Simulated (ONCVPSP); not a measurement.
# Building the ONCV potential for indium (revPBE, scalar-relativistic).

indium, optimised norm-conserving Vanderbilt (ONCV), made with ONCVPSP 4.0.1 (revPBE, scalar-relativistic). Core [Ar] 3d10 4s2, reference 4p6 4d10 5s2 5p0.5 (charge +0.5). Waves: 5s: rc 1.60 bohr, ncon 4, nbas 7, qcut 4.7 1/bohr, 1 projector; 4p+5p: rc 1.70 bohr, ncon 5, nbas 10, qcut 7.8 1/bohr, 3 projectors, debl 1.3 Ha; 4d: rc 1.30 bohr, ncon 4, nbas 9, qcut 13.3 1/bohr, 2 projectors, debl 2 Ha. Local part: polynomial inside 0.90 bohr (lpopt 5, dvloc0 0 Ha). Core correction: Teter function, fcfact 2.75, rcfact 1.7.

All-electron outer shells of the reference configuration (revPBE, scalar-relativistic, ld1.x):

```tsv
shell	level (eV)	outermost node (bohr)	outermost maximum (bohr)
3d	-436.13	–	0.26
4s	-123.13	0.41	0.77
4p	-81.60	0.42	0.82
4d	-22.08	0.40	0.94
5s	-11.30	1.02	2.13
5p	-5.22	1.14	2.74
```

Task: Is a potential produced?

Result: No. ONCVPSP 4.0.1 stopped with "optimize: ERROR ps0norm > uunorm, code will stop": the continuity conditions at rc already need more norm inside rc than the all-electron wave has, so norm conservation cannot be met. It happened in the s channel.

Time and hardware: the ONCVPSP run behind this lasted 0.29 s of wall time on one thread (processor not recorded).
